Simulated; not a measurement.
`C[SiH2]BBr` + BH₃ → `BBBr` + `C[SiH3]`  (formal exchange of groups at a B–Si bond)

Isolated molecules relaxed with PBE0-D4/def2-TZVP; ΔE leaves out vibrations. CBS: MP2 limit from def2 TZ/QZ plus the TZ coupled-cluster correction, frozen cores. This one scheme is used for every species. DFT in def2-TZVPP. For Br outer-core shells are correlated without core-valence functions, which leaves a few kJ/mol of doubt a bond. Scalar relativity is left out up to krypton. One conformer a species, not always the lowest.

`C[SiH2]BBr`:

Cartesian coordinates in Å:
```
C -1.029 1.040 -0.255
Si -0.265 -0.668 -0.290
B 1.549 -0.770 0.576
Br 2.353 0.780 1.337
H -1.151 1.386 0.774
H -2.009 1.040 -0.735
H -0.391 1.758 -0.775
H -0.113 -1.148 -1.696
H -1.146 -1.653 0.406
H 2.202 -1.765 0.660
```

BH₃:

Cartesian coordinates in Å:
```
B 0.000 0.000 0.000
H -0.384 1.123 0.128
H 1.098 -0.212 -0.416
H -0.715 -0.911 0.289
```

`BBBr`:

```xyz
6

B     0.694   -0.521   -0.156
B    -0.671    0.253    0.337
Br   -0.984    1.882   -0.628
H     1.761   -0.279    0.332
H     0.675   -1.310   -1.057
H    -1.475   -0.025    1.172
```

`C[SiH3]`:

Z-matrix (Å, degrees):
```
C
Si 1 1.871
H 1 1.092 2 110.8
H 1 1.092 2 110.8 3 -120.0
H 1 1.092 2 110.8 3 120.0
H 2 1.488 1 110.7 3 -179.9
H 2 1.488 1 110.7 3 -59.9
H 2 1.488 1 110.7 3 60.1
```

Question: Is it downhill or uphill in electronic energy at CCSD(T)/CBS, and by how much? (Estimate.)

Answer: Computed: Downhill: ΔE = -14.1 kJ/mol.

Question: What do these levels give: PBE-D4, B2PLYP, PBE, r2SCAN, PBE0, SCS-MP2/def2-TZVPP, CCSD/def2-TZVPP, CCSD(T)/def2-TZVPP, SCS-MP2/def2-QZVPP, HF/CBS(def2), MP2/CBS(def2), CCSD/CBS(def2)? (An estimate is asked.)

Answer: the program gave: PBE-D4 -21.1, B2PLYP -20.3, PBE -24.6, r2SCAN -23.8, PBE0 -22.3, SCS-MP2/def2-TZVPP -13.9, CCSD/def2-TZVPP -15.6, CCSD(T)/def2-TZVPP -14.1, SCS-MP2/def2-QZVPP -14.2, HF/CBS(def2) -21.3, MP2/CBS(def2) -13.3, CCSD/CBS(def2) -15.6 kJ/mol.

Largest T1 diagnostic among the species: 0.011.

In def2-TZVPP, CCSD(T) changes the Hartree–Fock value by +6.8 kJ/mol (the triples alone add +1.5 kJ/mol) and MP2 changes it by +7.6 kJ/mol. The D4 term adds +5.6 kJ/mol with B3LYP and +3.3 kJ/mol with PBE0; it sums over pairs of atoms, weighted by their polarisabilities, and B3LYP, whose exchange is more repulsive, gets the larger term.

B3LYP here is the variant with VWN-RPA as its local correlation; programs differ in this.

Wall-clock times of runs on species here (4 to 10 atoms): PBE-D4/def2-TZVPP single point (4 runs), 0.65 to 2 s each on 2 to 4 threads; PBE0-D4/def2-TZVPP single point (4 runs), 0.45 to 2.5 s each on 2 to 4 threads; CCSD(T)/def2-QZVPP single point, 4.6 s on 2 threads; MP2/def2-QZVPP single point (2 runs), 11 to 16 s each on 2 to 4 threads; CCSD(T)/def2-TZVPP single point (4 runs), 0.85 to 68 s each on 2 to 4 threads; PBE0-D4/def2-TZVP vibrational analysis (3 runs), 3.5 to 55 s each on 2 to 4 threads. They ran on various Arm Neoverse and Intel Xeon processors (where recorded). Some hosts were shared, so the times are rough. The program was a development build.
